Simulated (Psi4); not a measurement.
rhenium atom (Re), sextet (core potentials on Re).

Input for Psi4:
```
memory 2 GB

molecule {
0 6
  Re    0.00000000    0.00000000    0.00000000
}

set basis def2-tzvpd
set reference uks

energy('pbe0')
print_variables()
```

### Question
Give the <S^2> at the level PBE0/def2-TZVPD (Psi4).

### Answer
8.767

### Question
What is the computed total energy (PBE0/def2-TZVPD)?

### Answer
-78.166629 Ha

These values belong to the state on which the SCF converged, which isn't shown to be the lowest.
